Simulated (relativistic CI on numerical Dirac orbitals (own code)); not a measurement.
What each ingredient does to the levels of Cf+

Base calculation: Dirac-Coulomb-Breit CI, separate exchange-only KLI orbitals for each configuration, QED by a radiative potential, valence Slater integrals scaled by 0.85, P86 correlation energy added to each configuration.

CI space (outside the closed core [Rn]): 5f10 7s, 5f10 6d, 5f10 7p, 5f9 7s2, 5f11, 5f10 8s, 5f10 8p. The list is cut by size and lacks configurations that can hold low levels.

The lowest level and the first level of each name with at least 55 % of one term (blank where a level has no safe partner in the second run):

```json
{"Level": "5f10 7s 6I_17/2", "Base (cm⁻¹)": "0.0", "Shift (cm⁻¹)": "0.0"}
{"Level": "5f10 7s 4I_15/2", "Base (cm⁻¹)": "1671.0", "Shift (cm⁻¹)": "-4.5"}
{"Level": "5f9 7s2 6H°_15/2", "Base (cm⁻¹)": "7225.7", "Shift (cm⁻¹)": "-1045.1"}
{"Level": "5f10 7s 6I_15/2", "Base (cm⁻¹)": "9286.8", "Shift (cm⁻¹)": "+386.1"}
{"Level": "5f9 7s2 6H°_13/2", "Base (cm⁻¹)": "15138.0", "Shift (cm⁻¹)": "-677.1"}
{"Level": "5f10 6d 6K_19/2", "Base (cm⁻¹)": "18953.4", "Shift (cm⁻¹)": "+101.8"}
{"Level": "5f10 6d 6L_21/2", "Base (cm⁻¹)": "20061.5", "Shift (cm⁻¹)": "+136.0"}
{"Level": "5f10 7s 4L_19/2", "Base (cm⁻¹)": "23777.6", "Shift (cm⁻¹)": "+414.6"}
```

For a near-neutral ion this model can misplace configurations by up to about 10,000 cm⁻¹ (more where the count of f electrons changes) and terms by 10 to 25 % of their spread. Rates follow the energies as ν³ (E1, M1) or ν⁵ (E2), so they and the lifetimes can be off by large factors. The fine structure of a lone outer electron comes out too small, for d and f at times inverted, and misplaced configurations move strength between like terms. 3 of the 15 excited levels that our extract of the measured tables holds in this range could be paired (the sources list more); they are missed by 2391 cm⁻¹ on average and 3409 at most, and levels without a partner can miss by more. Some levels of the ground configuration have no partner and can miss by 10 % or more.

Q: One thing was changed in a second run, which moved the levels as shown. Which?
A. Breit term removed
B. self-excluded LDA correlation estimate
C. QED terms removed
D. configuration mixing switched off
E. valence Slater integrals scaled by 0.75

A: A. Breit term removed. The Breit term mainly narrows fine-structure intervals, so removing it widens them.

LS names give the leading component of a level, which can be under half, so a name can repeat, a term be missing and a line seem to break the LS rules.

Of two timed runs behind this, the shorter took 2.8 s of wall time and the longer 3.1 s, on one thread (processor not recorded).
